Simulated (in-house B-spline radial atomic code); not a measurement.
Binding energies in the ytterbium ion Yb⁵⁺

NIST's tabulated ground configuration is [Kr] 4d10 4f12 5s2 5p5; each binding energy is the energy of the ion with one electron taken from that subshell, relaxed, less that of the parent. Method: Dirac-Hartree-Fock, average of configuration, Fermi nucleus of rms radius 5.3108 fm. Calculated with a radial B-spline atomic code at the basis-set limit. Energies include first-order Breit, QED and recoil terms.

```json
{"subshell": "1s", "X-ray name": "K", "binding energy (eV)": "61408.3", "-ε (eV)": "61780.6", "relaxation (eV)": "82.1"}
{"subshell": "3s", "X-ray name": "M1", "binding energy (eV)": "2485.7", "-ε (eV)": "2518.4", "relaxation (eV)": "25.8"}
{"subshell": "3d3/2", "X-ray name": "M4", "binding energy (eV)": "1657.5", "-ε (eV)": "1687.7", "relaxation (eV)": "27.8"}
{"subshell": "3d5/2", "X-ray name": "M5", "binding energy (eV)": "1610", "-ε (eV)": "1638.8", "relaxation (eV)": "27.3"}
{"subshell": "4s", "X-ray name": "N1", "binding energy (eV)": "573.7", "-ε (eV)": "584.7", "relaxation (eV)": "9.5"}
{"subshell": "4d3/2", "X-ray name": "N4", "binding energy (eV)": "278.6", "-ε (eV)": "286.7", "relaxation (eV)": "7.8"}
{"subshell": "4d5/2", "X-ray name": "N5", "binding energy (eV)": "269.4", "-ε (eV)": "277.0", "relaxation (eV)": "7.5"}
{"subshell": "5s", "X-ray name": "O1", "binding energy (eV)": "130.2", "-ε (eV)": "131.4", "relaxation (eV)": "1.0"}
{"subshell": "5p", "X-ray name": "O2,3", "binding energy (eV)": "96.3", "-ε (eV)": "97.16", "relaxation (eV)": "0.76"}
{"subshell": "4f", "X-ray name": "N6,7", "binding energy (eV)": "83.02", "-ε (eV)": "88.69", "relaxation (eV)": "5.83"}
```

Relaxation = -ε minus the binding energy without Breit, QED and recoil terms.

Task: What does it cost to remove both a 3s and a 5p electron?

Result: 2601.4 eV, which is 19.42 eV more than the two single binding energies together.

Task: What does it cost to remove both a 4s and a 4d5/2 electron?

Result: 871.49 eV, which is 28.44 eV more than the two single binding energies together.

Task: What does it cost to remove both a 4d3/2 and a 5s electron?

Result: 429.65 eV, which is 20.88 eV more than the two single binding energies together.

Timing: 30 timed runs behind this took 1.5 to 1.9 s of wall time each (median 1.6 s), on one thread (processor not recorded).
